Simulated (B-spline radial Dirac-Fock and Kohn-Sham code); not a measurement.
Magnetic form factor of the 5f shell of Np⁷⁺

System: neptunium as Np⁷⁺, configuration [Xe] 4f14 5d10 5f1 6s2 6p5.

These are calculated numbers from a radial B-spline solver; the model is configuration-average Dirac-Fock orbitals. ⟨j_K⟩ is the integral of the 5f radial density with the spherical Bessel function j_K(4πsr), s = sin θ/λ.

| s (Å⁻¹) | ⟨j0⟩ | ⟨j2⟩ | ⟨j4⟩ | ⟨j6⟩ |
| --- | --- | --- | --- | --- |
| 0 | 1.0000 | 0.0000 | 0.0000 | 0.0000 |
| 0.05 | 0.9727 | 0.0109 | 0.0000 | 0.0000 |
| 0.1 | 0.8950 | 0.0410 | 0.0007 | 0.0000 |
| 0.15 | 0.7787 | 0.0839 | 0.0033 | 0.0001 |
| 0.2 | 0.6401 | 0.1309 | 0.0092 | 0.0004 |
| 0.25 | 0.4956 | 0.1735 | 0.0192 | 0.0014 |
| 0.3 | 0.3595 | 0.2056 | 0.0330 | 0.0033 |
| 0.35 | 0.2414 | 0.2240 | 0.0496 | 0.0068 |
| 0.4 | 0.1462 | 0.2282 | 0.0672 | 0.0118 |
| 0.45 | 0.0747 | 0.2201 | 0.0839 | 0.0184 |
| 0.5 | 0.0252 | 0.2026 | 0.0981 | 0.0262 |
| 0.6 | -0.0225 | 0.1523 | 0.1154 | 0.0434 |
| 0.7 | -0.0275 | 0.0990 | 0.1170 | 0.0589 |
| 0.8 | -0.0142 | 0.0551 | 0.1062 | 0.0694 |
| 0.9 | 0.0028 | 0.0243 | 0.0885 | 0.0739 |
| 1 | 0.0167 | 0.0059 | 0.0685 | 0.0727 |
| 1.1 | 0.0254 | -0.0031 | 0.0495 | 0.0673 |
| 1.2 | 0.0292 | -0.0056 | 0.0333 | 0.0592 |
| 1.4 | 0.0266 | -0.0012 | 0.0111 | 0.0404 |
| 1.6 | 0.0183 | 0.0062 | 0.0009 | 0.0237 |

Radial moments of the shell: ⟨r²⟩ = 1.504, ⟨r⁴⟩ = 3.722, ⟨r⁶⟩ = 14.02 in powers of bohr.
